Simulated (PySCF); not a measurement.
How methods differ on the ionisation energy of Pu⁵⁵⁺

Pu⁵⁵⁺ [Kr] 4d3 (4F) → Pu⁵⁶⁺ [Kr] 4d2 (3F), as a difference of total energies. Computed with PySCF 2.14 in an uncontracted even-tempered set (17 s from 7.7 bohr⁻², ratio 2.5; 11 p from 10 bohr⁻², ratio 2.5; 8 d from 10 bohr⁻², ratio 2.5; 4 f from 43 bohr⁻², ratio 2.7; 3 g from 64 bohr⁻², ratio 2.7), with no relativity, point nucleus. Correlated levels: outer shells: [Ar] 3d10 frozen; virtual orbitals above 40 to 60 times the deepest correlated orbital energy dropped. The calculations carry no spin-orbit coupling.

| method | ionisation energy (eV) |
| --- | --- |
| UHF | 3316.9 |
| LDA | 3318.7 |
| PBE | 3318.7 |
| PBE0 | 3318.7 |
| r2SCAN | 3319.0 |
| B97-3 | 3319.0 |
| BP86 | 3319.0 |
| MP2 (outer shells) | 3316.3 |
| SCS-MP2 (outer shells) | 3316.2 |

Spin-orbit coupling is strong in these open shells (close to jj coupling). The scalar numbers leave it out and a first-order estimate fails, so it can dominate the gap to the real levels.

The gap to the reference is mostly relativistic.

For comparison: 3366 ± 5 eV (theoretical estimate listed by NIST; NIST Atomic Spectra Database, ionization energies).
